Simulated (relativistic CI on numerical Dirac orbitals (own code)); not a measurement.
## One change at a time: Fm C

Base calculation: Dirac-Coulomb-Breit CI, KLI orbitals optimised for each configuration, a model potential for QED.

Configuration list: 1s, 2s, 2p, 3s, 3p, 3d, 4s, 4p, 4d, 4f, 5s, 5p, 5d, 5f, 5g, 6s, 6p, 6d. Levels of other configurations are missing.

The lowest level and the first level of each name with at least 55 % of one term (blank where a level has no safe partner in the second run):

| Level | Base (eV) | Shift (eV) |
| --- | --- | --- |
| 1s ²S1/2 | 0 | 0 |
| 2p ²P°1/2 | 118697 | -16677 |
| 2s ²S1/2 | 118829 | -16806 |
| 2p ²P°3/2 | 125593 | -23573 |
| 3p ²P°1/2 | 142911 | -21994 |
| 3s ²S1/2 | 142950 | -22032 |
| 3d ²D3/2 | 144965 | -24047 |
| 3p ²P°3/2 | 144969 | -24052 |
| 3d ²D5/2 | 145458 | -24541 |
| 4p ²P°1/2 | 151069 | -23537 |
| 4s ²S1/2 | 151084 | -23553 |
| 4d ²D3/2 | 151921 | -24390 |
| 4p ²P°3/2 | 151923 | -24392 |
| 4f ²F°5/2 | 152131 | -24600 |
| 4d ²D5/2 | 152132 | -24601 |
| 4f ²F°7/2 | 152230 | -24699 |
| 5p ²P°1/2 | 154716 | -24123 |
| 5s ²S1/2 | 154724 | -24131 |
| 5d ²D3/2 | 155145 | -24553 |
| 5p ²P°3/2 | 155146 | -24554 |
| 5f ²F°5/2 | 155253 | -24661 |
| 5d ²D5/2 | 155253 | -24661 |

Task: One thing was changed in a second run, which moved the levels as shown. Which?
A. non-relativistic limit
B. configuration mixing switched off
C. Breit term removed
D. QED terms removed

Result: A. Non-relativistic limit. Without relativity the fine structure collapses and s electrons lose their extra binding.

Of two timed runs behind this, the shorter took 0.24 s of wall time and the longer 1.8 s, on one thread (processor not recorded).
